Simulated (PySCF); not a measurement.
# C₆ coefficients of unlike pairs at wB97X-V

Calculated with PySCF 2.14 from the dipole response of each species, C₆(A,B) = (3/π) ∫ α_A(iu) α_B(iu) du, in atomic units, from isotropic polarisabilities. For ions this is the dispersion term alone; charge-induced terms of lower order in 1/R come first.

```csv
species,configuration,basis,relativity,α (bohr³),C₆ (like pair)
C²⁺,[He] 2s2 (1S),dyall-acv3z (15s9p4d2f),none,4.320,6.763
Al³⁺,[Ne] (1S),aug-cc-pV(D+d)Z (5s4p3d),none,0.2354,0.1777
At²⁺,[Xe] 4f14 5d10 6s2 6p3 (4S),aug-cc-pwCVTZ-PP with ECP60MDF (8s7p6d4f1g),core potential,15.78,130.5
F²⁺,[He] 2s2 2p3 (4S),aug-cc-pVTZ (5s4p3d2f),none,1.222,1.567
```

Question: Estimate C₆ for F²⁺ with At²⁺.

Answer: The integral gives 13.63. The combination rule 2 C_A C_B / (C_A α_B/α_A + C_B α_A/α_B) gives 13.48 and the geometric mean 14.30.

No spin-orbit coupling is included, so At²⁺, close to jj coupling, stand for model states.

The other pairs:

```
      pair      C₆
 At²⁺, C²⁺   29.11
At²⁺, Al³⁺   3.681
  F²⁺, C²⁺   2.855
 F²⁺, Al³⁺  0.4790
 Al³⁺, C²⁺  0.7053
```
